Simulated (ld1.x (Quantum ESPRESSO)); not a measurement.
# chromium (Cr) ultrasoft: all-electron and pseudo phase curves

* Element: Cr (Z = 24)
* Generator: ld1.x (Quantum ESPRESSO) 7.5
* Type: ultrasoft
* Functional: PBE
* Relativity: scalar-relativistic
* Frozen core: [Ar]
* Valence charge: 6
* Reference configuration: 3d6 4s0 4p0
* Partial waves: 4s (bound, empty): rcut 1.95, rcutus 2.35 bohr; 4s channel at 0.35 Ry: rcut 1.95, rcutus 2.35 bohr; 4p (bound, empty): rcut 3.55, rcutus 4.30 bohr; 4p channel at 5.05 Ry: rcut 3.55, rcutus 4.30 bohr; 3d (bound): rcut 1.30, rcutus 1.55 bohr; 3d channel at 1.75 Ry: rcut 1.30, rcutus 1.55 bohr
* Local potential: all-electron potential smoothed inside 3.70 bohr (lloc = -2)
* Core correction: Bessel-smoothed model core inside 1.40 bohr
* Augmentation charge: PSQ, inside the norm-conserving radii

The phase is arctan(r·u′/u) with u = r·R(r), unwrapped; energies in Ry, scanned from -2 to 5 Ry. A pole is an energy at which the radial function vanishes at the test radius. The pseudo phase is shifted by a multiple of π to meet the all-electron one at the reference energy, and phase errors are pseudo minus all-electron; the curves can meet again beyond the range given. Levels narrower than the energy grid can be missing from the lists of poles.

**Question.** For each channel, where are the poles, and over which energies does the pseudopotential scatter like the atom?

**Answer.**

| channel | radius (bohr) | reference energy (Ry) | poles, all-electron | poles, pseudo | unbroken range about the reference energy with phases within 0.05 rad | phase error 1 Ry above the reference energy (rad) |
| --- | --- | --- | --- | --- | --- | --- |
| s | 4.67 | -0.26 | -0.04, 2.04 | -0.03, 2.28 | below -0.1 | +0.033 |
| p | 4.67 | -0.06 | 0.39, 2.55 | 0.52, 3.87 | below 0.3 | +0.212 |
| d | 4.67 | -0.10 | -0.07, 1.20, 3.50 | -0.07, 1.21, 3.56 | below 4.5 | +0.002 |

The ghost test of this file was not conclusive. Its overlap operator is not positive definite in a basis up to 400 Ry (lowest eigenvalue s -0.08), so the file is unfit for use: the generalised eigenproblem breaks down once the basis is large enough, and its test numbers describe a broken file.

Phases in the s channel:

| E (Ry) | all-electron | pseudo |
| --- | --- | --- |
| -2.00 | 1.408 | 1.408 |
| -1.76 | 1.395 | 1.395 |
| -1.52 | 1.379 | 1.378 |
| -1.28 | 1.355 | 1.355 |
| -1.04 | 1.321 | 1.319 |
| -0.80 | 1.258 | 1.257 |
| -0.56 | 1.094 | 1.091 |
| -0.32 | -0.332 | -0.335 |
| -0.08 | -1.527 | -1.510 |
| 0.16 | -1.711 | -1.710 |
| 0.40 | -1.857 | -1.856 |
| 0.64 | -2.152 | -2.142 |
| 0.88 | -3.349 | -3.240 |
| 1.12 | -4.298 | -4.243 |
| 1.36 | -4.525 | -4.490 |
| 1.60 | -4.620 | -4.591 |
| 1.84 | -4.677 | -4.648 |
| 2.08 | -4.719 | -4.687 |
| 2.32 | -4.756 | -4.717 |
| 2.56 | -4.795 | -4.743 |
| 2.80 | -4.844 | -4.767 |
| 3.04 | -4.923 | -4.793 |
| 3.28 | -5.103 | -4.823 |
| 3.52 | -5.928 | -4.861 |
| 3.76 | -7.329 | -4.917 |
| 4.00 | -7.614 | -5.012 |
| 4.24 | -7.712 | -5.228 |
| 4.48 | -7.763 | -5.957 |
| 4.72 | -7.796 | -7.120 |
| 4.96 | -7.821 | -7.490 |

Timing: the calculation behind this took 1.2 s (wall time) on one thread (processor not recorded).
